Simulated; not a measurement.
Relaxation path of [tetraantimony]+ (multiplicity 4). Calculation: PBE0/def2-TZVP with def2 ECPs, unrestricted as run.

```xyz
4

Sb     1.6361    -0.1757    -0.5089
Sb    -0.9608    -1.2650    -0.7192
Sb    -0.1018    -0.0983     1.7323
Sb    -0.5735     1.5390    -0.5042
```
Charge +1, spin multiplicity 4.

Energy above the end point at the optimiser's evaluations (trial steps that it rejected included):

```
evaluation | kcal/mol
        1 | ############################## 39.49
        2 | #################### 25.75
        3 | ############## 18.53
        4 | ######## 10.23
        5 | ## 2.90
        6 |  0.06
        7 |  0.01
        8 |  0.00
        9 |  0.00
```

Distances along the way (Å):

```tsv
evaluation	Sb2–Sb3
1	2.85
2	3.21
4	3.77
5	4.07
7	4.26
9	4.27
```

Outcome: it rearranges (lost Sb2–Sb3); minimum (C2v). Spin–orbit coupling is left out, which matters for heavy atoms. At this level the state lies 34.2 kcal/mol above the end found at multiplicity 2. <S²> = 3.77.
